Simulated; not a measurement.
The numbers below are computed, except where a source is named.
All-electron atom: B III in [He] 2s1. Level of theory: scalar-relativistic Kohn-Sham, OLYP, spin-unpolarised, spherical densities, point nucleus; without spin polarisation the odd electron is poorly described (a radial shooting solver on a logarithmic mesh with Libxc functionals).

Local quantities along the radius. ELF = 1/(1 + alpha^2) is the electron localisation function; alpha = (tau - tau_W)/tau_unif compares the Pauli kinetic energy density with that of the uniform gas; -r V(r) is the screened charge that the Kohn-Sham potential presents (atomic units); 4 pi r^2 rho is in e/bohr. tau is taken from the large components.

r (bohr),ELF,alpha,-r V(r),4 pi r^2 rho
0.01833,1.000,2.658e-06,4.899,0.2533
0.02034,1.000,3.339e-06,4.887,0.3057
0.02239,1.000,4.132e-06,4.875,0.3628
0.02484,1.000,5.221e-06,4.859,0.4358
0.02757,1.000,6.619e-06,4.842,0.5222
0.03035,1.000,8.268e-06,4.825,0.6153
0.03367,1.000,0.00001056,4.804,0.7328
0.03706,1.000,0.00001329,4.783,0.8583
0.04113,1.000,0.00001713,4.758,1.015
0.04527,1.000,0.00002176,4.732,1.180
0.05023,1.000,0.00002835,4.701,1.382
0.05529,1.000,0.00003641,4.670,1.593
0.06135,1.000,0.00004806,4.632,1.846
0.06808,1.000,0.00006394,4.591,2.126
0.07494,1.000,0.00008387,4.550,2.407
0.08315,1.000,0.0001135,4.502,2.733
0.09153,1.000,0.0001516,4.453,3.048
0.1016,1.000,0.0002096,4.397,3.400
0.1118,1.000,0.0002860,4.341,3.726
0.124,1.000,0.0004058,4.276,4.069
0.1365,1.000,0.0005682,4.213,4.364
0.1515,1.000,0.0008318,4.142,4.645
0.1681,1.000,0.001241,4.067,4.868
0.1851,1.000,0.001828,3.995,5.007
0.2053,1.000,0.002845,3.916,5.071
0.226,1.000,0.004377,3.840,5.039
0.2508,1.000,0.007172,3.757,4.896
0.2761,1.000,0.01163,3.678,4.664
0.3063,1.000,0.02030,3.589,4.311
0.3372,0.999,0.03510,3.504,3.904
0.3741,0.996,0.06604,3.405,3.399
0.4151,0.983,0.1297,3.300,2.858
0.457,0.941,0.2507,3.202,2.360
0.5071,0.781,0.5293,3.103,1.854
0.5582,0.467,1.068,3.030,1.445
0.6193,0.168,2.225,2.981,1.086
0.6817,0.059,3.989,2.958,0.8424
0.7564,0.026,6.066,2.909,0.6720
0.8327,0.022,6.622,2.728,0.5919
0.9239,0.038,5.017,2.573,0.5721
1.025,0.117,2.748,2.680,0.5991
1.128,0.363,1.325,2.730,0.6401
1.252,0.769,0.5487,2.753,0.6766
1.378,0.948,0.2347,2.752,0.6851
1.529,0.992,0.09229,2.703,0.6559
1.684,0.999,0.03869,2.615,0.5932
1.868,1.000,0.01487,2.504,0.4965
2.056,1.000,0.006004,2.420,0.3950
2.282,1.000,0.002151,2.376,0.2873
2.532,1.000,0.0007238,2.388,0.1938
2.787,1.000,0.0002476,2.437,0.1254
3.092,1.000,0.00007150,2.495,0.07161
3.404,1.000,0.00002106,2.511,0.03884
3.777,1.000,5.169e-06,2.457,0.01775
4.157,1.000,1.307e-06,2.361,0.007611
4.613,1.000,2.670e-07,2.263,0.002627
5.078,1.000,5.542e-08,2.189,0.0008510
5.634,1.000,8.825e-09,2.124,0.0002117

On this mesh the ELF has minima near r = 0.83 bohr, which separate the shells.

Cost: the calculation behind this needed 0.05 s of wall time on one thread (processor not recorded).
